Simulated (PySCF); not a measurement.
C2F3, charge +1, singlet, geometry from GFN2-xTB (a state made from the parent by changing its charge). Base run: PySCF with PBE0/def2-SV(P).

Input for PySCF:
```python
from pyscf import gto, scf, dft

mol = gto.Mole()
mol.atom = '''
    F     1.15534573   -0.27859123    1.65921878
    C     0.64791534   -0.21945991    0.54912857
    C    -0.30479253    0.09007091   -0.33774232
    F    -0.22913886    1.14836299   -1.06021752
    F    -1.15495540   -0.78351243   -0.73992543
'''
mol.basis = 'def2-sv(p)'
mol.charge = 1
mol.verbose = 4
mol.build()

mf = dft.RKS(mol)
mf.xc = 'pbe0'
mf.kernel()
mf.analyze()
```

The base run was repeated with changes; each row names its change, and settings that it needs were set with it.

```
change                                                                                                                  ΔE vs base (mEh)  fitting functions
----------------------------------------------------------------------------------------------------------------------  ----------------  -----------------
base                                                                                                                               0.000                  -
auxbasis = even-tempered beta=3.0                                                                                                    ___                ___
auxbasis = even-tempered beta=1.6                                                                                                  0.006                890
exchange = seminumerical (SGX) (with mf = sgx.sgx_fit(mf, auxbasis='def2-universal-jfit'); with mf.with_df.dfj = True)            -0.219                245
auxbasis = def2-universal-jfit                                                                                                       ___                245
auxbasis = def2-svp-ri                                                                                                               ___                ___
auxbasis = def2-universal-jkfit                                                                                                    0.011                381
auxbasis = cc-pvtz-ri                                                                                                             -0.255                405
auxbasis = def2-tzvp-ri                                                                                                           -0.102                380
auxbasis = default (with mf = mf.density_fit())                                                                                    0.011                381
```

Question: Some entries are withheld; supply them.

Answer: 
- auxbasis = even-tempered beta=3.0, ΔE vs base (mEh): -0.412
- auxbasis = even-tempered beta=3.0, fitting functions: 411
- auxbasis = def2-universal-jfit, ΔE vs base (mEh): 4.015
- auxbasis = def2-svp-ri, ΔE vs base (mEh): -14.440
- auxbasis = def2-svp-ri, fitting functions: 240

A fitting set is made for a task (jfit for Coulomb, jkfit for Coulomb and exchange, ri for correlation) and for a family of orbital bases.
